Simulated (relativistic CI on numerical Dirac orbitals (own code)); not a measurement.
## Slater and spin-orbit integrals, Ra⁷⁴⁺

These numbers are calculated, not measured: Dirac-Coulomb-Breit CI, separate exchange-only KLI orbitals for each configuration, model QED, unscaled Slater integrals (own radial code, finite nucleus).

Slater integrals F^k, G^k are unscaled and averaged over j, outside the closed core [Ne]; ζ comes from projecting the Hamiltonian with its Breit term on Σ l·s of the shell.

- 3s²3p²: F^2(3p,3p) = 661950, ζ(3p) = 4.5125e+06 cm⁻¹; <r>(3p) = 0.1456, <r^2>(3p) = 0.02468 (bohr units).
- 3s²3p3d: ζ(3p) = 4.5108e+06, F^2(3p,3d) = 671920, G^1(3p,3d) = 694430, G^3(3p,3d) = 469100, ζ(3d) = 584520 cm⁻¹; <r>(3p) = 0.1457, <r^2>(3p) = 0.0247, <r>(3d) = 0.1303, <r^2>(3d) = 0.01957 (bohr units).
- 3s3p³: F^2(3p,3p) = 661810, G^1(3s,3p) = 850810, ζ(3p) = 4.5127e+06 cm⁻¹; <r>(3s) = 0.1462, <r^2>(3s) = 0.02454, <r>(3p) = 0.1456, <r^2>(3p) = 0.02469 (bohr units).

Averages of the first 10 configurations, taken without configuration mixing, which lowers the lowest level and can move excited configurations by several eV; other configurations of the list can lie among them:

| Configuration | Parity | States | Average energy above the lowest level (eV) |
| --- | --- | --- | --- |
| 3s²3p² | even | 15 | 1115.9 |
| 3s²3p3d | odd | 60 | 1790.0 |
| 3s3p³ | odd | 40 | 1910.1 |
| 3s²3d² | even | 45 | 2475.4 |
| 3p⁴ | even | 15 | 2733.8 |
| 3s3p²3d | even | 300 | 2571.4 |
| 3p²3d² | even | 675 | 4042.1 |
| 3s3p3d² | odd | 540 | 3244.0 |
| 3p³3d | odd | 200 | 3382.3 |
| 3s²3d4s | even | 20 | 5849.0 |

Timing: the calculation behind this took 0.46 s of wall time on one thread (processor not recorded).
